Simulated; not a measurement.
A set of 12 reactions (ligand exchange), with CCSD(T)/CBS values in kJ/mol:

```
                                                                           reaction      ΔE
                                `CB[SiH2]C` + `O[SiH2]F` → `CBO[SiH2]F` + `C[SiH3]`  -162.7
                                  `CB(N)[SiH3]` + `CC(C)S` → `CC(C)S[SiH3]` + `CBN`   -72.7
                         `C[CH](O)[GaH2]` + `[SiH3]CS` → `[SiH3]C[S][GaH2]` + `CCO`  -131.2
                      `BC([SiH3])[SiH2]F` + `NC(O)O` → `OC(O)N[SiH3]` + `BC[SiH2]F`   -19.6
                 `F[SiH2][GeH]([F])[Cl]` + CH₃OH → `C[O][GeH]([F])[Cl]` + `F[SiH3]`   -40.6
          `C=C=C(Cl)O[SiH3]` + `O=C([SiH3])S` → `O=C([SiH3])S[SiH3]` + `C=C=C(O)Cl`    22.3
                                        `OCO[SiH2]F` + `OCF` → `FCO[SiH2]F` + `OCO`     2.2
                 `B[CH](B)[AlH2]` + `C[Si](O)(F)F` → `C[Si](F)(F)[O][AlH2]` + `BCB`   -87.2
          `NB([SiH3])C[SiH3]` + `N[SiH](O)Cl` → `N[SiH](Cl)O[SiH3]` + `CB(N)[SiH3]`   -96.1
`[SiH3][AlH][SH]` + `[OH][Ga]([OH])[Cl]` → `[OH][Ga]([Cl])[O][SiH3]` + `[AlH2][SH]`   -89.6
          `C=C[SiH2]O[SiH3]` + `[SiH3]C1=CN1` → `[SiH3]C1=CN1[SiH3]` + `C=C[SiH2]O`    80.6
                            `C[O][Al]([F])[SH]` + HBr → `[F][Al]([SH])[Br]` + CH₃OH   -28.2
```

Isolated molecules relaxed with PBE0-D4/def2-TZVP; ΔE leaves out vibrations. CCSD(T)/CBS is the MP2 limit (def2-TZVPP, def2-QZVPP) plus CCSD(T) − MP2 in def2-TZVPP, frozen cores. This one scheme is used for every species. DFT in def2-TZVPP. B3LYP here is the variant with VWN-RPA as its local correlation; programs differ in this. For Br, Ga, Ge outer-core shells are correlated without core-valence functions, which leaves a few kJ/mol of doubt a bond. Scalar relativity is left out up to krypton. Each species was taken in one conformer, which may not be the lowest. Close contacts that the SMILES don't draw, and that count in the energies: Ga···O 2.32 Å in `C[CH](O)[GaH2]`; H···Al 2.01 Å in `B[CH](B)[AlH2]`.

Problem. Give the mean, mean absolute and largest difference (level minus CCSD(T)/CBS, kJ/mol) for: PBE-D4, PBE0-D4, ωB97M-V, B2PLYP, PBE, PBE0, B3LYP, HF/def2-TZVPP, SCS-MP2/def2-TZVPP, CCSD/def2-TZVPP, HF/def2-QZVPP, MP2/def2-QZVPP, SCS-MP2/def2-QZVPP, CCSD/CBS(def2). (An estimate is asked.)

Solution. Computed: 
```
             level   mean  mean absolute  largest
            PBE-D4    8.0           11.9     28.2
           PBE0-D4    4.6            8.2     18.4
           ωB97M-V    0.1            1.8     -4.1
            B2PLYP   -2.5            4.6    -12.0
               PBE    7.7           11.5     30.1
              PBE0    4.4            7.6     20.0
             B3LYP   -1.2            5.7    -14.8
     HF/def2-TZVPP  -13.1           19.0    -57.7
SCS-MP2/def2-TZVPP   -4.2            6.5    -14.3
   CCSD/def2-TZVPP   -1.1            4.3    -11.4
     HF/def2-QZVPP  -13.6           20.1    -59.4
    MP2/def2-QZVPP   -3.1            3.3     -9.6
SCS-MP2/def2-QZVPP   -4.5            6.3    -14.0
    CCSD/CBS(def2)   -1.3            2.7     -9.7
```

The largest T1 diagnostic in the set is 0.017, for `O=C([SiH3])S` (customary mark 0.02).

CCSD(T)/CBS is a level of theory with its own doubt, and the functionals carry their triple-zeta basis error, so these figures describe this set and don't rank the functionals.

Wall times of runs on species here (2 to 15 atoms): PBE-D4/def2-TZVPP single point (46 runs), 0.55 to 9.5 s each on 2 to 4 threads, plus one NVIDIA H100 GPU for 2 of the runs; B97M-V/def2-TZVPP single point (33 runs), 1.4 to 29 s each on 2 to 4 threads, plus one NVIDIA H100 GPU for one of the runs; wB97M-V/def2-TZVPP single point (46 runs), 1.5 to 44 s each on 2 to 4 threads, plus one NVIDIA H100 GPU for 2 of the runs; MP2/def2-QZVPP single point (38 runs), 4 to 43 s each on 2 to 4 threads, plus one NVIDIA H100 GPU for 5 of the runs; PBE0-D4/def2-TZVP relaxation (45 runs), 2.5 s to 6.1 min each on 2 to 4 threads, plus one NVIDIA H100 GPU for 6 of the runs; PBE0-D4/def2-TZVP vibrational analysis (31 runs), 3.5 s to 4 min each on 2 to 4 threads, plus one NVIDIA H100 GPU for 2 of the runs. They ran on various AMD EPYC and Arm Neoverse processors (where recorded). Some hosts and some GPUs were shared, so the times are rough. The program was a development build.
